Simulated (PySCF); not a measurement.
NICS in isomers of C6H13NOSi2.

Definitions: NICS(0) = −σiso at the ring centroid; NICS(1) = −σiso and NICS(1)zz = −σzz at ±1 Å along the ring normal z. Level: GIAO PBE0/pcSseg-1 (PySCF, non-relativistic, gas phase) on the GFN2-xTB geometries, one conformer each. Atom numbers follow the mapped SMILES.

**Question.** Order these rings by mean NICS(1)zz, lowest (most negative) first (ppm).
A. ring C6–C7–C8–Si9–Si10 in `[CH3:1][N:2]([CH3:3])[C:4](=[O:5])[C@H:6]1[CH:7]=[CH:8][SiH2:9][SiH2:10]1`
B. ring C3–C4–C5–O6–C7 in `[CH3:1][CH2:2][c:3]1[cH:4][cH:5][o:6][c:7]1[N:8]([SiH3:9])[SiH3:10]`
C. ring C5–C6–C9–Si10 in `[CH3:1][C:2](=[O:3])[NH:4][C:5]1=[C:6]([CH2:7][SiH3:8])[CH2:9][SiH2:10]1`
D. ring C4–C5–Si6–C9–C10 in `[CH3:1][CH2:2][O:3][C:4]1=[CH:5][Si@H:6]([NH:7][SiH3:8])[CH:9]=[CH:10]1`
E. ring C6–N7–C8–C9–O10 in `[SiH3:1][CH2:2][SiH2:3][CH2:4][CH2:5][c:6]1[n:7][cH:8][cH:9][o:10]1`

**Answer.** E (-29.5), B (-21.2), A (-3.5), C (2.6), D (4.4).

```json
{"SMILES": "[SiH3]C[SiH2]CCc1ncco1", "ring": "5-membered ring with N and O; formal bonds all aromatic", "NICS(0)": "-11.3", "NICS(1)": "-10.4", "NICS(1)zz": "-29.5", "HOMA": "0.46", "rms pucker (Å)": "0.00", "ring atoms with four or more neighbours": "0"}
{"SMILES": "CCc1ccoc1N([SiH3])[SiH3]", "ring": "5-membered ring with O; formal bonds all aromatic", "NICS(0)": "-11.7", "NICS(1)": "-9.0", "NICS(1)zz": "-21.2", "HOMA": "0.35", "rms pucker (Å)": "0.00", "ring atoms with four or more neighbours": "0"}
{"SMILES": "CN(C)C(=O)[C@H]1C=C[SiH2][SiH2]1", "ring": "5-membered ring with 2 Si; formal bonds 1 double, 4 single", "NICS(0)": "-1.7", "NICS(1)": "-2.9", "NICS(1)zz": "-3.5", "HOMA": "–", "rms pucker (Å)": "0.16", "ring atoms with four or more neighbours": "3"}
{"SMILES": "CC(=O)NC1=C(C[SiH3])C[SiH2]1", "ring": "4-membered ring with Si; formal bonds 1 double, 3 single", "NICS(0)": "-2.9", "NICS(1)": "-2.7", "NICS(1)zz": "2.6", "HOMA": "–", "rms pucker (Å)": "0.01", "ring atoms with four or more neighbours": "2"}
{"SMILES": "CCOC1=C[Si@H](N[SiH3])C=C1", "ring": "5-membered ring with Si; formal bonds 2 double, 3 single", "NICS(0)": "0.8", "NICS(1)": "-1.0", "NICS(1)zz": "4.4", "HOMA": "–", "rms pucker (Å)": "0.01", "ring atoms with four or more neighbours": "1"}
```

NICS(0) gives another order. The isotropic NICS(1) gives the same order. HOMA uses Krygowski's 1993 parameters; it is left out where a ring has a four-coordinate atom, a triple bond, no multiple bond or a kind of bond without parameters. NICS(1) and NICS(1)zz are means over the two faces.

Time and hardware: 5 timed runs behind this (PBE0/pcSseg-1 NMR shielding; inputs of 23 atoms) took 36 s to 3.8 min of wall time each (median 2.4 min), on one thread of various AMD EPYC, Arm Neoverse and Intel Xeon processors. The hosts were shared with other jobs.
